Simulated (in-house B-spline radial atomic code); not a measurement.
**Solving the quasi-particle equation for 6p up of Fr V (Fr4+)**

Configuration [Xe] 4f14 5d10 6s2 6p3, highest spin, start PBE; correlation leaves out the 12 deepest shells. Computed with a B-spline radial code for spherical atoms: all electrons, scalar-relativistic (spin-free one-electron X2C), finite nucleus, each spin shell either full or empty, empty states to l = 9 with an (l + 1/2)⁻⁴ tail; G0W0 by contour deformation at full frequency.

Spin-orbit coupling, left out, splits p levels strongly here.

Spin-orbit coupling splits this shell strongly; the level is its average.

At the mean-field level ε = -48.603 eV the matrix elements are Σx = -23.641 eV, v_xc = -18.436 eV and Σc(ε) = -0.915 eV, and the slope of the correlation self-energy is dΣc/dω = -0.0498. The quasi-particle energy solves E = ε + Σx − v_xc + Σc(E).

(1) What does the linearised equation give?

(2) How does that compare with the full solution and with static screening?

## Answers

(1) Z = 1/(1 − dΣc/dω) = 1/1.0498 = 0.9526. The first-order shift is Σx − v_xc + Σc(ε) = -23.641 − (-18.436) + (-0.915) = -6.120 eV, so E ≈ ε + Z × shift = -48.603 + 0.9526 × (-6.120) = -54.433 eV.

(2) Solving the equation at full frequency dependence gives E = -54.414 eV, where Σc = -0.605 eV and the weight is 0.945; the linearised value is off by 19 meV. Leaving Z out would give -54.723 eV. Static COHSEX puts -2.596 eV in place of Σc and gives -56.404 eV, 1.99 eV deeper.

Run time: the calculation behind this took 1.5 s of wall time on one thread of Intel Xeon 6975P-C (Granite Rapids). The host was shared with other jobs, which can slow a run.
